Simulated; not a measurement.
Fm63+, configuration [Kr] 4d1 (the NIST ground configuration). Calculated with a radial shooting solver on a logarithmic mesh with Libxc functionals: Dirac Kohn-Sham, LB94 model potential, spin-unpolarised, spherical densities, finite nucleus; open shells fill j = l - 1/2 first; Fermi nuclear charge, rms radius 5.89 fm (estimated from 0.836 A^(1/3) + 0.57 fm).

Spin-orbit splittings of the eigenvalues, e(l+1/2) - e(l-1/2), with zeta = 2 splitting/(2l+1) and mean radii in bohr:

| shell | occ. | splitting (eV) | zeta (eV) | <r> j=l-1/2 | <r> j=l+1/2 |
|---|---|---|---|---|---|
| 2p | 6 | 5897 | 3931 | 0.03937 | 0.05072 |
| 3p | 6 | 1429 | 952.8 | 0.1190 | 0.1382 |
| 3d | 10 | 278.6 | 111.4 | 0.1184 | 0.1239 |
| 4p | 6 | 486.7 | 324.4 | 0.2507 | 0.2791 |
| 4d | 1 | 96.45 | 38.58 | 0.2649 | 0.2724 |

Run time: the run behind this needed 0.15 s (wall time) on one thread (processor not recorded).
